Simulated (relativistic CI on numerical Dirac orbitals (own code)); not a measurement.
Energy levels of Ds CIX

Method of calculation: Dirac-Coulomb-Breit CI, orbitals from a KLI potential per configuration, model QED (radiative potential, 1s self-energy scaled to tabulated hydrogen-like ionisation energies), unscaled Slater integrals (own radial code, finite nucleus).

Configurations in the expansion: 1s², 1s2s, 1s2p, 1s3s, 1s3p, 1s3d, 1s4s, 1s4p, 1s4d, 1s4f, 1s5s, 1s5p, 1s5d, 1s5f, 1s5g, 1s6s, 1s6p, 1s6d, 2s². Levels of other configurations are missing.

| No. | Configuration | Term | J | E (Ry) | % | Next component (%) | Landé g | jj configuration (%) |
| --- | --- | --- | --- | --- | --- | --- | --- | --- |
| 1 | 1s² | ¹S | 0 | 0.0 | 100 |  |  | closed (100) |
| 2 | 1s2s | ³S | 1 | 10869.6 | 100 |  | 1.668 | 1s 2s (100) |
| 3 | 1s2p | ³P° | 1 | 10873.4 | 67 | 33 ¹P° | 0.999 | 1s 2p1/2 (100) |
| 4 | 1s2p | ³P° | 0 | 10892.7 | 100 |  |  | 1s 2p1/2 (100) |
| 5 | 1s2s | ¹S | 0 | 10902.7 | 100 |  |  | 1s 2s (100) |
| 6 | 1s2p | ³P° | 2 | 11684.0 | 100 |  | 1.303 | 1s 2p3/2 (100) |
| 7 | 1s2p | ¹P° | 1 | 11689.5 | 67 | 33 ³P° | 1.190 | 1s 2p3/2 (100) |
| 8 | 1s3s | ³S | 1 | 13144.4 | 100 |  | 1.708 | 1s 3s (100) |
| 9 | 1s3p | ³P° | 1 | 13144.7 | 67 | 33 ¹P° | 1.040 | 1s 3p1/2 (100) |
| 10 | 1s3p | ³P° | 0 | 13149.4 | 100 |  |  | 1s 3p1/2 (100) |
| 11 | 1s3s | ¹S | 0 | 13153.1 | 100 |  |  | 1s 3s (100) |
| 12 | 1s3p | ³P° | 2 | 13386.4 | 100 |  | 1.339 | 1s 3p3/2 (100) |
| 13 | 1s3d | ³D | 2 | 13386.6 | 60 | 40 ¹D | 0.938 | 1s 3d3/2 (100) |
| 14 | 1s3d | ³D | 1 | 13387.6 | 100 |  | 0.582 | 1s 3d3/2 (100) |
| 15 | 1s3p | ¹P° | 1 | 13388.2 | 67 | 33 ³P° | 1.250 | 1s 3p3/2 (100) |
| 16 | 1s3d | ³D | 3 | 13439.0 | 100 |  | 1.215 | 1s 3d5/2 (100) |
| 17 | 1s3d | ¹D | 2 | 13439.6 | 60 | 40 ³D | 1.112 | 1s 3d5/2 (100) |
| 18 | 1s4s | ³S | 1 | 13900.6 | 100 |  | 1.721 | 1s 4s (100) |
| 19 | 1s4p | ³P° | 1 | 13900.6 | 67 | 33 ¹P° | 1.053 | 1s 4p1/2 (100) |
| 20 | 1s4p | ³P° | 0 | 13902.4 | 100 |  |  | 1s 4p1/2 (100) |
| 21 | 1s4s | ¹S | 0 | 13903.9 | 100 |  |  | 1s 4s (100) |
| 22 | 1s4p | ³P° | 2 | 14000.4 | 100 |  | 1.352 | 1s 4p3/2 (100) |
| 23 | 1s4d | ³D | 2 | 14000.5 | 60 | 40 ¹D | 0.951 | 1s 4d3/2 (100) |
| 24 | 1s4d | ³D | 1 | 14000.9 | 100 |  | 0.604 | 1s 4d3/2 (100) |
| 25 | 1s4p | ¹P° | 1 | 14001.1 | 67 | 33 ³P° | 1.271 | 1s 4p3/2 (100) |
| 26 | 1s4f | ³F° | 3 | 14022.8 | 57 | 43 ¹F° | 0.942 | 1s 4f5/2 (100) |
| 27 | 1s4d | ³D | 3 | 14022.9 | 100 |  | 1.228 | 1s 4d5/2 (100) |
| 28 | 1s4f | ³F° | 2 | 14023.0 | 100 |  | 0.730 | 1s 4f5/2 (100) |
| 29 | 1s4d | ¹D | 2 | 14023.1 | 60 | 40 ³D | 1.131 | 1s 4d5/2 (100) |
| 30 | 1s4f | ³F° | 4 | 14033.2 | 100 |  | 1.167 | 1s 4f7/2 (100) |
| 31 | 1s4f | ¹F° | 3 | 14033.3 | 57 | 43 ³F° | 1.079 | 1s 4f7/2 (100) |
| 32 | 1s5p | ³P° | 1 | 14234.9 | 67 | 33 ¹P° | 1.059 | 1s 5p1/2 (100) |
| 33 | 1s5s | ³S | 1 | 14235.0 | 100 |  | 1.727 | 1s 5s (100) |
| 34 | 1s5p | ³P° | 0 | 14235.8 | 100 |  |  | 1s 5p1/2 (100) |
| 35 | 1s5s | ¹S | 0 | 14236.6 | 100 |  |  | 1s 5s (100) |
| 36 | 1s5p | ³P° | 2 | 14285.0 | 100 |  | 1.358 | 1s 5p3/2 (100) |
| 37 | 1s5d | ³D | 2 | 14285.1 | 60 | 40 ¹D | 0.957 | 1s 5d3/2 (100) |
| 38 | 1s5d | ³D | 1 | 14285.3 | 100 |  | 0.614 | 1s 5d3/2 (100) |
| 39 | 1s5p | ¹P° | 1 | 14285.4 | 67 | 33 ³P° | 1.282 | 1s 5p3/2 (100) |
| 40 | 1s5f | ³F° | 3 | 14296.5 | 57 | 43 ¹F° | 0.948 | 1s 5f5/2 (100) |
| 41 | 1s5d | ³D | 3 | 14296.5 | 100 |  | 1.235 | 1s 5d5/2 (100) |
| 42 | 1s5f | ³F° | 2 | 14296.6 | 100 |  | 0.739 | 1s 5f5/2 (100) |
| 43 | 1s5d | ¹D | 2 | 14296.7 | 60 | 40 ³D | 1.140 | 1s 5d5/2 (100) |
| 44 | 1s5g | ³G | 4 | 14301.9 | 55 | 45 ¹G | 0.950 | 1s 5g7/2 (100) |
| 45 | 1s5f | ³F° | 4 | 14301.9 | 100 |  | 1.173 | 1s 5f7/2 (100) |

Energies count from the lowest computed level; ° marks odd parity. Filled j subshells are mostly left out of the jj labels.

The mean weight of the leading LS term, summed over parents, in these 45 levels is 85 %, and that of the leading jj configuration (from the same eigenvectors) 100 %, so jj coupling describes them better and the LS labels are nominal.

At this charge energies of transitions that change n are usually good to better than 1 %, and those within a shell (Δn = 0) to a few per cent.

LS names give the leading component of a level, which can be under half, so a name can repeat, a term be missing and a line seem to break the LS rules.

A run of the calculation behind this needed 3.4 s of wall time on one thread (processor not recorded).
